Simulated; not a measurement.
The numbers below are computed, except where a source is named.
The mean radii <r> (bohr) of the occupied orbitals of an atom or ion are listed with their occupations. Level of theory: Dirac Kohn-Sham, relativistic LDA (MacDonald-Vosko exchange, VWN5 correlation), spin-unpolarised, spherical densities, finite nucleus; Fermi nuclear charge, rms radius of each element as measured or else 0.836 A^(1/3) + 0.57 fm (a radial shooting solver on a logarithmic mesh with Libxc functionals).

orbital  occ.      <r>
1s1/2       2  0.01227
2s1/2       2  0.05058
2p1/2       2  0.04048
2p3/2       4  0.05164
3s1/2       2   0.1319
3p1/2       2   0.1233
3p3/2       4   0.1431
3d3/2       4   0.1227
3d5/2       6   0.1285
4s1/2       2   0.2832
4p1/2       2   0.2798
4p3/2       4   0.3169
4d3/2       4   0.3094
4d5/2       6   0.3199
4f5/2       6   0.3000
4f7/2       8   0.3048
5s1/2       2   0.5475
5p1/2       2   0.5569
5p3/2       4   0.6136

Name the element and its charge. Open shells, if any, fill j = l - 1/2 first.

Answer. Z = 99, einsteinium, charge +31: Es31+ in [Xe] 4f14. The 1s radius gives Z: for a bare nucleus <r> = (2 gamma + 1)/(2Z) with gamma = sqrt(1 - (Z/c)^2), 0.01203 bohr for Z = 99, and screening makes it slightly larger (0.01227 here). The occupations add up to 68, and the charge is Z minus that.

Cost: the run behind this needed 0.14 s of wall time on one thread (processor not recorded).
